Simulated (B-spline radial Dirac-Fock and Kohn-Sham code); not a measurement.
## Elastic scattering of 5 keV electrons by the Am atom

These are calculated numbers from a radial atomic solver; the model is relativistic (Dirac) partial waves in the static field of the Dirac-Fock atom with Furness-McCarthy exchange, without polarisation or absorption potentials.

```csv
θ (°),dσ/dΩ (a₀²/sr),Sherman function
0,564,0.000
1,440,0.000
2,249,0.000
3,134,0.000
5,47.3,0.000
7,19.5,0.001
10,6.82,0.001
15,2.13,-0.003
20,0.964,-0.011
25,0.521,-0.012
30,0.312,0.000
40,0.142,0.055
50,0.0754,0.058
60,0.0458,-0.065
70,0.0352,-0.184
80,0.0330,-0.122
90,0.0312,0.050
100,0.0252,0.234
110,0.0157,0.396
120,0.00852,0.292
130,0.0109,-0.307
140,0.0277,-0.311
150,0.0573,-0.195
160,0.0917,-0.111
170,0.119,-0.050
180,0.130,0.000
```

The total elastic cross section is 6.22 a₀², the first transport cross section 0.514 a₀² and the second, weighted with (3/2) sin²θ, 0.625 a₀². The mean deflection is ⟨1 − cos θ⟩ = 0.0826, and 3.0 % of the collisions scatter beyond 90°.

On this grid of angles the cross section has a minimum near 120°.

Phase shifts modulo π (rad) for κ = −1 to −5: -0.194, 0.895, -0.724, 1.075, 0.059.
